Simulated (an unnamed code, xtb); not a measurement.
# Relative energy of two structures of CH3BeBrSi

Structure a: `C=[SiH][Be][Br]`, a singlet. Structure b: a singlet given by its coordinates. Both are isolated molecules in the gas phase, relaxed with PBE0-D3(BJ)/def2-SVP.

a (Å):

```xyz
7

C    -2.1801    0.0172    0.9410
Be    0.9672    1.0029    0.2322
Br    2.2825    2.2477   -0.5289
Si   -0.4937   -0.3318    1.0505
H    -2.5503    0.9246    0.4533
H    -2.9575   -0.6389    1.3463
H    -0.1081   -1.6003    1.7386
```

b (Å):

```yaml
atoms:
  - { symbol: C, position_ang: [0.0059, 0.5051, -1.0420] }
  - { symbol: Be, position_ang: [0.1045, -1.1670, -0.4540] }
  - { symbol: Br, position_ang: [-0.4398, -0.5216, 1.7417] }
  - { symbol: Si, position_ang: [-1.3713, 0.9456, 0.0478] }
  - { symbol: H, position_ang: [1.0433, 0.6404, -0.6680] }
  - { symbol: H, position_ang: [0.3768, -2.4579, -0.7050] }
  - { symbol: H, position_ang: [-0.0634, 0.7747, -2.1050] }
```

Close contacts (Å): C1–Be2 1.78, C1–Si4 1.81, Be2–Br3 2.35, Br3–Si4 2.43, C1–H5 1.11, C1–H7 1.10, Be2–H6 1.34.

Energies in hartree; the thermal terms are from PBE0-D3(BJ)/def2-SVP harmonic frequencies (ideal gas, rigid rotor, one conformer each, 298.15 K, 1 atm) and include the zero-point energy:

|  | a | b |
| --- | --- | --- |
| E, CCSD(T)/def2-TZVP | −2916.317818 | −2916.308095 |
| zero-point energy | 0.036425 | 0.034916 |
| H(298 K) − E | 0.043435 | 0.041668 |
| G(298 K) − E | 0.005305 | 0.005049 |

Problem. Work out ΔE, ΔE₀, ΔH and ΔG for a → b in kcal/mol (1 Eh = 627.51 kcal/mol) and the equilibrium ratio [b]/[a].

Solution. 1. ΔE = −2916.308095 − (−2916.317818) = +0.009723 Eh = +6.10 kcal/mol.
2. ΔE₀ = ΔE + ΔZPE = +0.009723 + (−0.001509) Eh = +5.15 kcal/mol.
3. ΔH = ΔE + (−0.001767) Eh = +4.99 kcal/mol.
4. ΔG = ΔE + (−0.000256) Eh = +5.94 kcal/mol, so ΔS = (ΔH − ΔG)/T = −13.3 J/(mol K).
5. kT = 0.9442 mEh, so K = [b]/[a] = exp(−ΔG/kT) = exp(−10.03) ≈ 4.4 × 10^−5.

Structure a is favoured at this temperature. An error of 1 kcal/mol in ΔG would change K by a factor of 5.4. GFN2-xTB, HF/STO-3G gave ΔE the other sign. Mirror images and further conformers aren't counted.

Other levels gave ΔE = −19.6 (GFN2-xTB); −16.7 (HF/STO-3G, GFN2-xTB geometries); +10.6 (r2SCAN-D4/def2-SVP, GFN2-xTB geometries); +4.1 (PBE0-D3(BJ)/def2-SVP); +9.4 (HF/def2-TZVP); +4.7 (MP2/def2-TZVP) kcal/mol. The correlated steps freeze 15 core orbitals; the filled d shell of Br is correlated; the last core shell of Be is correlated, in a basis made for valence electrons. Programs: unnamed code, xtb 6.7.1.

Wall time of the runs with 7 atoms in the input: unnamed code (10 runs), 0.16 to 57 s each. They ran on 2 threads of Arm Neoverse V1. Each time covers all that its run computed. The hosts were shared with other jobs. The unnamed code was a development build.
